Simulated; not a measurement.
Program: an electronic-structure code.

The input (input.yaml):

```yaml
crystal:
  lattice:
    - [9.424893, 0.0, 0.0]
    - [0.0, 9.424893, 0.0]
    - [0.0, 0.0, 9.424893]
  atoms:
    - { symbol: C, position: [0.21618503, 0.27104864, 0.75212625] }
    - { symbol: C, position: [0.14478658, 0.28171322, 0.64217633] }
    - { symbol: H, position: [0.07751045, 0.25808386, 0.54684774] }
    - { symbol: H, position: [0.31783625, 0.27098106, 0.81009708] }
    - { symbol: C, position: [0.6648935, 0.1913435, 0.04615551] }
    - { symbol: C, position: [0.67052773, 0.0670264, 0.04056785] }
    - { symbol: H, position: [0.64983556, -0.054157, 0.0337747] }
    - { symbol: H, position: [0.66839687, 0.29954651, 0.07971297] }
    - { symbol: C, position: [0.69956358, 0.59590404, 0.66743539] }
    - { symbol: C, position: [0.63345476, 0.50561566, 0.73547474] }
    - { symbol: H, position: [0.53380811, 0.4882038, 0.80082274] }
    - { symbol: H, position: [0.73309328, 0.69221333, 0.60176996] }
    - { symbol: C, position: [0.78654447, 0.25208317, 0.39573484] }
    - { symbol: C, position: [0.87540072, 0.18594316, 0.3248684] }
    - { symbol: H, position: [0.96467302, 0.15363106, 0.25773668] }
    - { symbol: H, position: [0.71010779, 0.30822756, 0.45199008] }
    - { symbol: C, position: [0.16812592, 0.70091428, 0.6747799] }
    - { symbol: F, position: [0.28251122, 0.60891318, 0.69483203] }
    - { symbol: F, position: [0.16568308, 0.69912467, 0.53948633] }
    - { symbol: F, position: [0.06282705, 0.67428188, 0.75359885] }
    - { symbol: F, position: [0.20329153, 0.83494059, 0.6944027] }
    - { symbol: C, position: [0.62421856, 0.61792014, 0.22212568] }
    - { symbol: F, position: [0.76165163, 0.6500813, 0.24617832] }
    - { symbol: F, position: [0.55957162, 0.62596559, 0.35183513] }
    - { symbol: F, position: [0.56665254, 0.69763942, 0.12123534] }
    - { symbol: F, position: [0.62554951, 0.47980991, 0.16505177] }
    - { symbol: C, position: [0.62644712, 1.0026519, 0.58944654] }
    - { symbol: F, position: [0.71547161, 1.02650206, 0.6930462] }
    - { symbol: F, position: [0.69522613, 0.95344689, 0.4663931] }
    - { symbol: F, position: [0.53290388, 0.89634956, 0.60559135] }
    - { symbol: F, position: [0.54956808, 1.12656921, 0.56152183] }
    - { symbol: C, position: [0.22130087, 0.3634208, 0.06417816] }
    - { symbol: F, position: [0.12000454, 0.4566201, 0.03555525] }
    - { symbol: F, position: [0.26558059, 0.3681746, 0.19167336] }
    - { symbol: F, position: [0.18054786, 0.23888503, 0.02995551] }
    - { symbol: F, position: [0.3282522, 0.40622409, -0.02199356] }
basis:
  ecutwfc: 420.0
kpoints:
  mp_grid: { grid: [1, 1, 1] }
hamiltonian:
  xc: pbe
scf:
  occupations: { method: fermi_dirac, width: 0.02 }
  lower_state_search: "off"
  max_iter: 73
md:
  timestep: 0.75
  n_steps: 25
  ensemble: nvt_langevin
  temperature: 1500.0
  initial_velocities: maxwell_boltzmann
  seed: 573
  friction: 0.02
  pressure: 1.0
  fix_cell: []
```

Command:

```bash
$ dft run input.yaml --threads 2 --pin off --max-ram 5120MiB --backend cpu --events-out ev --progress --plain --runs-dir out
```

Question: What does the program answer?

Answer: The program refused the input.

```
Error: 2 input errors — fix all and re-run
  1. invalid value for `md.pressure`: only applies to ensemble: npt_langevin — drop it or switch ensemble
  2. invalid value for `md.fix_cell`: only applies to ensemble: npt_langevin — drop it or switch ensemble
```

Run time: the PBE dynamics run behind this (36 atoms in its input) lasted 0.01 s of wall time on 2 threads of Arm Neoverse V1. The host was shared, and the program was a development build.
